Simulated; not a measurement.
Reactions of `C[SiH](O)[AlH][OH]`.

Gas-phase electronic energies from the program, PBE0-D4/def2-TZVP geometries. CBS: MP2 limit from def2 TZ/QZ plus the TZ coupled-cluster correction, frozen cores. This one scheme is used for every species. Triplets are unrestricted, without spin–orbit coupling. def2 core potentials past Kr. For I outer-core shells are correlated without core-valence functions, which leaves a few kJ/mol of doubt a bond. Each species was taken in one conformer, which may not be the lowest.

(1) Order these by ΔE at CCSD(T)/CBS, lowest first. (An estimate is asked.)
A. `C[SiH](O)[AlH][OH]` → `[CH2]` (triplet) + `[OH][AlH][SiH2]O`
B. `C[SiH](O)[AlH][OH]` + H₂ → `[OH][AlH][SiH2]O` + CH₄
C. `C[SiH](O)[AlH][OH]` + HI → `C[SiH](O)I` + `[OH][AlH2]`
D. `C[SiH](O)[AlH][OH]` + H₂ → `[OH][AlH2]` + `C[SiH2]O`
E. `C[SiH](O)[AlH][OH]` + `N[SiH](O)F` → `C[Si@H](O)N[Si@@H](O)F` + `[OH][AlH2]`
F. `C[SiH](O)[AlH][OH]` + H–F → `C[SiH](O)F` + `[OH][AlH2]`
G. `C[SiH](O)[AlH][OH]` + H₂ → `C[SiH2][AlH][OH]` + H₂O
H. `C[SiH](O)[AlH][OH]` → `[CH3][AlH][OH]` + `O[SiH]`

Largest T1 diagnostic: 0.016, for `O[SiH]`.

Answers

(1) F (-41.5 kcal/mol), C (-28.0 kcal/mol), E (-23.7 kcal/mol), D (-7.8 kcal/mol), B (-5.4 kcal/mol), G (+13.2 kcal/mol), H (+40.6 kcal/mol), A (+114.9 kcal/mol).

Wall-clock times of runs on species here: PBE0-D4/def2-TZVP vibrational analysis (15 runs), 0.15 s to 3.3 min each. They ran on 2 to 4 threads of various AMD EPYC, Arm Neoverse and Intel Xeon processors (where recorded). Some shared hosts; development build.
